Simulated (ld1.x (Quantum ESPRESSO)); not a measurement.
## Building the PAW potential for ytterbium (PBE, scalar-relativistic).

ld1.x (Quantum ESPRESSO) 7.5 input, shortened:

```
&input
   title='Yb', zed=70., rel=1, dft='PBE', iswitch=3,
   config='[Xe] 4f14 5d0 6s0 6p0'
 /
 &inputp
   pseudotype=3, lpaw=.true., tm=.true., lloc=-1, rcloc=1.85,
   nlcc=.true., new_core_ps=.true., rcore=1.15,
   which_augfun='BESSEL', rmatch_augfun=1.40
 /
6
5S  1  0   2.00   0.00  1.55  1.65  0.0
6S  2  0   0.00   0.00  1.55  1.65  0.0
5P  2  1   6.00   0.00  2.25  2.65  0.0
6P  3  1   0.00   0.00  2.25  2.65  0.0
5D  3  2   0.00   0.00  2.35  2.55  0.0
5D  3  2   0.00   0.95  2.35  2.55  0.0
 &test
   configts(1)='5s2 5p6 5d0 6s0 6p0'
 /
```

What the tests gave:

```
Configuration tests                       : test run stopped at test 1 of 7 (negative rho)
Lowest eigenvalue of the overlap operator : -0.80 (d channel); it is negative, so in a basis up to 400 Ry S is not positive definite and the file is unfit for use
```

The ghost test of this file was not conclusive. Its overlap operator is not positive definite in a basis up to 400 Ry (lowest eigenvalue p -0.52, d -0.80), so the file is unfit for use: the generalised eigenproblem breaks down once the basis is large enough, and its test numbers describe a broken file.

Generation and tests took about 1.9 s on one core of a shared server CPU.
